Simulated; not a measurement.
W(NMe)Cl4 (CH3Cl4NW). Total charge 0; triplet. Geometry PBE-D4/def2-SVP, that of the neutral singlet; atoms count from 1.

```xyz
10

W    -0.530    1.005   -0.707
N     0.162   -0.283    0.202
C     0.715   -1.347    0.949
H    -0.018   -1.706    1.704
H     0.977   -2.193    0.277
H     1.635   -1.012    1.476
Cl    1.277    1.779   -1.964
Cl   -0.206    2.848    0.686
Cl   -2.748    0.989    0.014
Cl   -1.264   -0.079   -2.637
```

In the def2 sets W takes a core potential; there is no spin–orbit coupling. At PBE0-D4/def2-TZVP a singlet of charge 0 lies 2.32 eV below the triplet at the same geometry.

Problem. Estimate the Mulliken populations from the PBE0/def2-TZVP orbitals of the program.

Solution. 
| atom | charge (e) | spin (α − β) | d electrons |
| --- | --- | --- | --- |
| W1 | 1.01 | 0.95 | 3.99 |
| N2 | -0.30 | -0.14 | – |
| C3 | -0.26 | 0.00 | – |
| H4 | 0.16 | -0.01 | – |
| H5 | 0.16 | -0.01 | – |
| H6 | 0.16 | -0.01 | – |
| Cl7 | -0.23 | 0.30 | – |
| Cl8 | -0.23 | 0.30 | – |
| Cl9 | -0.23 | 0.30 | – |
| Cl10 | -0.23 | 0.30 | – |
Mulliken values and Mayer orders depend strongly on the basis.

Problem. Where does the spin sit?

Solution. Summed by element: W 0.95, N -0.14, C 0.00, H -0.02, Cl 1.20, of 2 unpaired in all. Largest on single atoms: W1 0.95, Cl7 0.30, Cl8 0.30.

Problem. And the Mayer bond orders between bonded heavy atoms (over 0.3)?

Solution. W1–N2 2.23 (1.72 Å); W1–Cl7 0.83 (2.33 Å); W1–Cl8 0.83 (2.33 Å); W1–Cl9 0.83 (2.33 Å); W1–Cl10 0.83 (2.33 Å); N2–C3 0.91 (1.41 Å).
